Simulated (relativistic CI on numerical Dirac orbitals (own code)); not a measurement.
Calculated at this level of theory: Dirac-Coulomb-Breit CI, orbitals from a KLI potential per configuration, model QED (radiative potential, 1s self-energy scaled to tabulated hydrogen-like ionisation energies), unscaled Slater integrals (own radial code, finite nucleus).

Configurations in the expansion (outside the closed core [Ne]): 3s, 3p, 3d, 4s, 4p, 4d, 4f, 5s, 5p, 5d, 5f, 5g, 6s, 6p, 6d, 7s, 7p. Levels of other configurations are missing.

At this charge energies of transitions that change n are usually good to better than 1 %, and those within a shell (Δn = 0) to a few per cent.

Outline of the computed level scheme of Ac LXXIX. Lowest level of each configuration: 3s ²S1/2 at 0.00 eV; 3p ²P°1/2 at 216.44 eV; 3d ²D3/2 at 1364.19 eV; 4s ²S1/2 at 5139.23 eV; 4p ²P°1/2 at 5227.92 eV; 4d ²D3/2 at 5690.80 eV; 4f ²F°5/2 at 5820.87 eV; 5s ²S1/2 at 7414.40 eV; 5p ²P°1/2 at 7458.64 eV.

Some strong electric-dipole decays among the lowest 15 levels: 4f ²F°7/2 → 3d ²D5/2 (5.5e+14 s⁻¹); 4f ²F°5/2 → 3d ²D3/2 (5.4e+14 s⁻¹); 4d ²D5/2 → 3p ²P°3/2 (2.7e+14 s⁻¹); 4d ²D3/2 → 3p ²P°1/2 (2.0e+14 s⁻¹); 4p ²P°1/2 → 3s ²S1/2 (1.6e+14 s⁻¹); 4s ²S1/2 → 3p ²P°3/2 (1.3e+14 s⁻¹); 5p ²P°1/2 → 3s ²S1/2 (8.5e+13 s⁻¹); 4p ²P°3/2 → 3s ²S1/2 (6.8e+13 s⁻¹).

Run time: the run behind this needed 0.74 s of wall time on one thread (processor not recorded).
